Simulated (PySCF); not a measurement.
F2, charge +1, doublet, geometry from GFN2-xTB (a state made from the parent by changing its charge; the spin is typed, not shown lowest).

Input for PySCF:
```python
from pyscf import gto, scf, dft

mol = gto.Mole()
mol.atom = '''
    F    -0.00000000   -0.00000000   -0.64677315
    F     0.00000000    0.00000000    0.64677315
'''
mol.basis = '6-31g**'
mol.charge = 1
mol.spin = 1
mol.verbose = 4
mol.build()

mf = dft.UKS(mol)
mf.xc = 'pbe0'
mf.grids.atom_grid = (99, 590)
mf.grids.prune = None
mf.kernel()
```

Q: What does this run give for the <S^2>?

A: 
- <S^2> = 0.753

This value belongs to the state on which the SCF converged, which isn't shown to be the lowest.
